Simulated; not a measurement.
F3Si (SMILES F[Si](F)F), doublet, geometry from GFN2-xTB.

The input:
Input:
```yaml
crystal:
  periodic: [false, false, false]
  atoms:
    - {symbol: Si, position_ang: [0.25525364, 0.24331611, 0.24315598]}
    - {symbol: F, position_ang: [-0.69074141, -0.73372896, 1.06805322]}
    - {symbol: F, position_ang: [-0.73927609, 1.06837931, -0.68429241]}
    - {symbol: F, position_ang: [1.03295628, -0.71314208, -0.76200346]}
basis:
  gaussian:
    orbitals: 6-311G__.json
magnetization: {spin_polarized: true, initial_magnetization: 1}
correlation: {method: bccd}
```
The basis file holds 6-311G** in the JSON format of the Basis Set Exchange.

Task: What does this run give for the total energy, MP2 correlation energy, number of basis functions?

Result: 
```yaml
total_energy: -588.1575 Eh
MP2 correlation energy: -0.6851 Eh
number_of_basis_functions: 81
```
